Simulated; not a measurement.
Gas-phase electronic energies from the program, PBE0-D4/def2-TZVP geometries. CCSD(T)/CBS adds triple-zeta CCSD(T) − MP2 to the extrapolated MP2 energy (def2 sets, frozen cores). Functionals use def2-TZVPP. HSE06 is defined as in plane-wave codes. One conformer a species, not always the lowest.

`C[SiH2]C(=O)[SiH3]` → `COC1[SiH2][SiH2]1`  (isomerisation)

Task: Is it downhill or uphill in electronic energy at CCSD(T)/CBS, and by how much? (Estimate.)

Result: Computed: Uphill: ΔE = +135.9 kJ/mol.

Task: What do these levels give: PBE0-D4, r2SCANh-D4, HSE06-D4, CAM-B3LYP-D4, revPBE, PBE0, BHLYP, LC-ωPBE, RPA@PBE/def2-TZVPP, MP2/def2-TZVPP, SCS-MP2/def2-TZVPP, MP2/def2-QZVPP? (Best estimate.)

Result: Computed: PBE0-D4 115.6, r2SCANh-D4 124.7, HSE06-D4 115.5, CAM-B3LYP-D4 140.7, revPBE 132.3, PBE0 116.4, BHLYP 144.5, LC-ωPBE 125.1, RPA@PBE/def2-TZVPP 141.5, MP2/def2-TZVPP 136.5, SCS-MP2/def2-TZVPP 147.5, MP2/def2-QZVPP 135.3 kJ/mol.

Largest T1 diagnostic among the species: 0.015.

In def2-TZVPP, CCSD(T) changes the Hartree–Fock value by −31.6 kJ/mol (the triples alone add −2.4 kJ/mol) and MP2 changes it by −33.5 kJ/mol. From BLYP to BHLYP (50 % exact exchange), in def2-TZVPP and without D4, ΔE moves by −8.6 kJ/mol. Leaving LDA and LC-ωPBE aside and taking each functional with its dispersion term where it has one, the values, not all of them listed here, spread over 35.1 kJ/mol, from HSE06-D4 to BLYP-D4. LDA lies −35.0 kJ/mol from PBE without D4.

Wall times of runs on species here (13 atoms): BLYP-D4/def2-TZVPP single point (2 runs), 2.2 to 2.4 s each; CAM-B3LYP-D4/def2-TZVPP single point (2 runs), 3.8 to 4.8 s each; MP2/def2-QZVPP single point (2 runs), 27 to 29 s each; CCSD(T)/def2-TZVPP single point (2 runs), 3.6 to 3.7 min each. They ran on 4 threads of Arm Neoverse V2 or Intel Xeon 6975P-C. The hosts were shared with other jobs. The program was a development build.
